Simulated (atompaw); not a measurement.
Building the PAW (atompaw) potential for Rb (LDA (PW92), scalar-relativistic).

atompaw 4.2.0.5 was run on this input:

```
Rb 37
LDA-PW scalarrelativistic loggrid 1500 logderivrange -4 5 226
5 5 3 0 0 0
5 0 1
5 1 0
0 0 0
c
c
c
v
v
c
c
v
v
c
2
2.60 1.95 1.75 2.50
n
n
y
-0.1
y
1.7
n
custom polynom vanderbiltortho sinc
bessel
1.60
2.30
2.15
2.60
2.35
2.60
PWSCFOUT
UPFDX 0.0125d0 UPFXMIN -7.d0 UPFZMESH 37.d0
END
```

Command:

```bash
atompaw < Rb.input > Rb.log
```

The program printed (summary file):

```
Completed calculations for Rb (AE)

 Exchange-correlation type: LDA, Perdew-Wang correlation

 Radial integration grid is logarithmic
 r0 =   2.3004967E-04 h =   8.5118378E-03   n =      1500 rmax =   8.0000000E+01

 Scalar relativistic calculation

 AEatom converged in  34 iterations
   nz     =  37.00
   delta  =       1.999073403677E-15

 All Electron Orbital energies:
  n  l      occupancy      energy
  1  0      2.0000000E+00 -1.1032209E+03
  2  0      2.0000000E+00 -1.4739958E+02
  3  0      2.0000000E+00 -2.1828729E+01
  4  0      2.0000000E+00 -2.3497810E+00
  5  0      1.0000000E+00 -1.7367160E-01
  2  1      6.0000000E+00 -1.3078651E+02
  3  1      6.0000000E+00 -1.6501584E+01
  4  1      6.0000000E+00 -1.1783911E+00
  5  1      0.0000000E+00 -5.7687472E-02
  3  2      1.0000000E+01 -7.6592877E+00

 Total energy
   Total                    :    -5955.29211828148618

 ---
 Completed calculations for Rb (SC)

 Exchange-correlation type: LDA, Perdew-Wang correlation

 Radial integration grid is logarithmic
 r0 =   2.3004967E-04 h =   8.5118378E-03   n =      1500 rmax =   8.0000000E+01

 Scalar relativistic calculation

 SCatom converged in   4 iterations
   nz     =  37.00
   delta  =       1.772136069568E-15

 Valence Electron Orbital energies:
  n  l      occupancy      energy
   4  0      2.0000000E+00 -2.3497810E+00
   5  0      1.0000000E+00 -1.7367160E-01
   4  1      6.0000000E+00 -1.1783911E+00
   5  1      0.0000000E+00 -5.7687472E-02

 Total energy
   Total                    :    -5955.29211826399114
   Valence                  :     -232.62253631435189

 PAW parameters:
       lmax =            2
         rc =    2.6121735682659590
        irc =         1098
   rc_shape =    1.9557047538782433
    rc_vloc =    1.7508177447613620
    rc_core =    2.5033244828660286
   Vloc: truncated form - Vps(r)=A.sin(qr)/r for r<rc
   Projector type: polynomial pseudization + Vanderbilt ortho.
   Sinc^2 compensation charge shape zeroed at   1.9557E+00

 Number of basis functions     6
 No.   n  nodes  l      Energy         Cp coeff         Occ
  1    4    3    0   -0.2349781E+01 -0.1325515E+02  0.2000000E+01
  2    5    4    0   -0.1736716E+00 -0.7489129E+02  0.1000000E+01
  3    4    2    1   -0.1178391E+01  0.7609593E+01  0.6000000E+01
  4    5    3    1   -0.5768747E-01  0.3911055E+03  0.0000000E+00
  5  999    1    2   -0.1000000E+00  0.4811180E+02  0.0000000E+00
  6  999    2    2    0.1700000E+01  0.2292928E+00  0.0000000E+00

 Eigenvalues of overlap operator (in the basis of projectors):
    1        1.20162668E-01
    2        3.70120632E-01
    3        1.04067735E+00
    4        1.82424530E+01
    5        1.67040446E+02
    6        2.61891640E+03

 Orbital leakage outside PAW augmentation regions
   orb  is_core?  %out_of_sphere
   1 0    T           0.00
   2 0    T          -0.00
   3 0    T           0.00
   4 0    F           3.07
   5 0    F          94.28
   2 1    T          -0.00
   3 1    T           0.00
   4 1    F          10.31
   5 1    F          98.08
   3 2    T           0.00

 Summary of PAW energies
   Total valence energy     :   -232.62253482783359
   Smooth energy            :     26.45977627733005
   One center               :   -259.08231110516363
   Smooth kinetic           :     14.46819961612211
   Vloc energy              :      6.03625082543140
   Smooth exch-corr         :     -7.72690433300762
   One-center xc            :   -186.39836999711005
```

The run took about 6.6 s on one core of a shared server CPU.
